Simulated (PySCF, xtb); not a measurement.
B(H)2(OH)(MeCN) (C₂H₆BNO), SMILES BO.CC#N (of its parts, which are bonded in the computed structure), neutral, multiplicity 1.

Harmonic wavenumbers (cm⁻¹) from xtb with GFN2-xTB at its own minimum, in rising order: 21, 78, 99, 299, 340, 373, 398, 484, 800, 908, 951, 990, 1000, 1004, 1059, 1107, 1188, 1362, 1409, 1410, 2372, 2415, 2462, 3008, 3011, 3016, 3661.

Problem. What does PBE-D3(BJ)/def2-SVP run with PySCF give at its own minimum? (An estimate is asked for; the answer gives what the named calculation found.)

Solution. 20, 81, 127, 304, 332, 382, 410, 546, 791, 944, 955, 991, 992, 1020, 1077, 1111, 1183, 1331, 1380, 1384, 2323, 2353, 2386, 2981, 3078, 3081, 3767. Paired by order, the mean absolute difference is 29 cm⁻¹ and the zero-point energies are 50.4 and 50.5 kcal/mol.
